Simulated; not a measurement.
Reactions of CH5BGeO, SMILES `O=C[BH][GeH3]`.

Computed with an electronic-structure code on PBE0-D4/def2-TZVP structures; ΔE is electronic, products minus reactants. CCSD(T)/CBS is the MP2 limit (def2-TZVPP, def2-QZVPP) plus CCSD(T) − MP2 in def2-TZVPP, frozen cores. This one scheme is used for every species. DFT in def2-TZVPP. For Br, Ge outer-core shells are correlated without core-valence functions, which leaves a few kJ/mol of doubt a bond. Scalar relativity is left out up to krypton. One conformer a species, not always the lowest.

| reaction | CCSD/CBS(def2) (eV) | HF/CBS(def2) (eV) | PBE0-D4 (eV) | ωB97X-V (eV) |
| --- | --- | --- | --- | --- |
| `O=C[BH][GeH3]` + CH₃SH → `CS[BH][GeH3]` + `C=O` | -1.20 | -1.18 | -1.19 | -1.16 |
| `O=C[BH][GeH3]` + BH₃ → `B[BH][GeH3]` + `C=O` | -0.19 | -0.22 | -0.23 | -0.18 |
| `O=C[BH][GeH3]` + NH₃ → `N[BH][GeH3]` + `C=O` | -1.56 | -1.70 | -1.50 | -1.54 |
| `O=C[BH][GeH3]` + HCl → `O=CBCl` + GeH₄ | -1.00 | -1.27 | -0.95 | -1.02 |
| `O=C[BH][GeH3]` + silanol → `O=CBO[SiH3]` + GeH₄ | -1.58 | -1.84 | -1.47 | -1.60 |
| `O=C[BH][GeH3]` + `OPO` → `O[P](O)[GeH3]` + `BC=O` | 0.00 | 0.01 | -0.05 | -0.04 |
| `O=C[BH][GeH3]` + `BC` → `B[CH2][GeH3]` + `BC=O` | -0.05 | -0.05 | 0.00 | -0.03 |
| `O=C[BH][GeH3]` + `OC(F)(F)F` → `FC(F)(F)[O][GeH3]` + `BC=O` | -0.34 | -0.58 | -0.23 | -0.40 |
| `O=C[BH][GeH3]` → `BC=O` + `[GeH2]` | 1.71 | 1.36 | 1.87 | 1.80 |
| `O=C[BH][GeH3]` + HBr → `O=CBBr` + GeH₄ | -0.94 | -1.15 | -0.87 | -0.92 |

(1) Give the CCSD(T)/CBS values in the same order. (Estimate.)

Largest T1 diagnostic: 0.021, for `BC=O`.

## Answers

(1) The calculation gave: -1.21, -0.15, -1.52, -0.96, -1.54, -0.01, -0.06, -0.32, 1.77, -0.91 eV.

Wall-clock times of runs on species here (2 to 11 atoms): PBE0-D4/def2-TZVPP single point (23 runs), 0.2 to 8.5 s each; PBE0-D4/def2-TZVP vibrational analysis (22 runs), 1.5 s to 4.5 min each. They ran on 2 to 4 threads of various AMD EPYC, Arm Neoverse and Intel Xeon processors (where recorded). Some hosts were shared, and the program was a development build.
